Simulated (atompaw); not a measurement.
# Pseudopotential generation for Cm (Z = 96): PAW (atompaw), PBE, scalar-relativistic.

atompaw 4.2.0.5 input, output lines left out:

```
Cm 96
GGA-PBE scalarrelativistic loggrid 2001 logderivrange -3 5 201
7 7 6 5 0 0
7 0 1
7 1 1
6 2 1
5 3 7
0 0 0
c
c
c
c
c
c
v
c
c
c
c
c
v
c
c
c
v
c
v
3
3.00 2.25 2.95 1.85
y
0.05
n
y
0.3
n
y
0.2
n
y
3.7
n
custom polynom2 7 10 vanderbiltortho besselshape
4 0 troulliermartins
2.70
2.70
3.00
3.00
3.00
3.00
1.50
1.50
```

All-electron outer shells of the reference configuration (PBE, scalar-relativistic, ld1.x):

```tsv
shell	level (eV)	outermost node (bohr)	outermost maximum (bohr)
6s	-57.64	0.72	1.23
6p	-27.53	0.82	1.49
5f	-8.37	0.40	0.91
7s	-5.49	1.60	3.19
6d	-3.20	0.98	2.19
7p	-1.81	2.05	4.64
```

Estimate the cutoffs (Ry, on a coarse ladder) from which the occupation-weighted sum of valence levels, in a spherical-Bessel basis at the reference potential, stays within 10 and 1 mRy of its value at 400 Ry.

over 300 Ry and over 300 Ry.

What does a ghost test show?

Ghost states, extra bound levels that the all-electron valence spectrum of the same l lacks: s at -50.7 eV, p at -26.0 eV. A true bound ghost makes a file unfit for plane-wave use.

Is the overlap operator S = 1 + Σ q|β⟩⟨β| positive definite (Bessel basis up to 400 Ry)?

Yes: its lowest eigenvalue is 0.33 (s channel).

Which valence shell sets the plane-wave cutoff?

5f: its level needs over 300 Ry to come within 1 mRy, against 21 Ry for 6d.

Time and hardware: the atompaw run behind this needed 28 s on one thread (processor not recorded).
